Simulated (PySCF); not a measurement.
Isomers of C6H8OSSi. Method used: PBE0-D3(BJ)/def2-SVP geometry optimisation, gas phase (PySCF 2.14.0). Energies are electronic, without zero-point or thermal terms, for one conformer each. No frequencies were run at this level. Point groups hold within 0.08 Å.

Question: Rank from lowest to highest electronic energy at this level (kJ/mol).
A. `[SiH3:1][O:2]/[CH:3]=[CH:4]\[c:5]1[cH:6][cH:7][cH:8][s:9]1` with Si1–O2–C3–C4 -179°, C3–C4–C5–C6 180°
B. `[SiH3:1][O:2][c:3]1[cH:4][cH:5][cH:6][cH:7][c:8]1[SH:9]` with Si1–O2–C3–C4 2°, C7–C8–S9–H 180°
C. `[CH2:1]=[C:2]([O:3][SiH3:4])[c:5]1[cH:6][cH:7][cH:8][s:9]1` with C1–C2–O3–Si4 0°, C1–C2–C5–C6 2°

Answer: B (0.0), A (86.0), C (87.9).

As drawn, the lowest has an S–H bond, which the highest lacks; the highest has a C=C bond outside aromatic rings, which the lowest lacks. Neighbours about 10 kJ/mol apart or less ([SiH3]O/C=C\c1cccs1 and C=C(O[SiH3])c1cccs1) can change places with a better method, another conformer or zero-point energy.

| SMILES | E (Eh) | E rel (kJ/mol) | dipole (D) | point group | A, B, C (MHz) |
| --- | --- | --- | --- | --- | --- |
| [SiH3]Oc1ccccc1S | -995.34548 | 0.0 | 2.08 | – | 1532, 989.7, 605.6 |
| [SiH3]O/C=C\c1cccs1 | -995.31271 | 86.0 | 1.51 | Cs | 3147, 639.1, 534.6 |
| C=C(O[SiH3])c1cccs1 | -995.31199 | 87.9 | 0.48 | near Cs | 2920, 702.7, 570.3 |

Cost: 3 timed runs behind this (PBE0-D3(BJ)/def2-SVP geometry optimisation; inputs of 17 atoms) took 3.2 to 6.5 min of wall time each, on one thread of Arm Neoverse V1 or Intel Xeon at 2.5 GHz (where recorded). Some hosts were shared with other jobs.
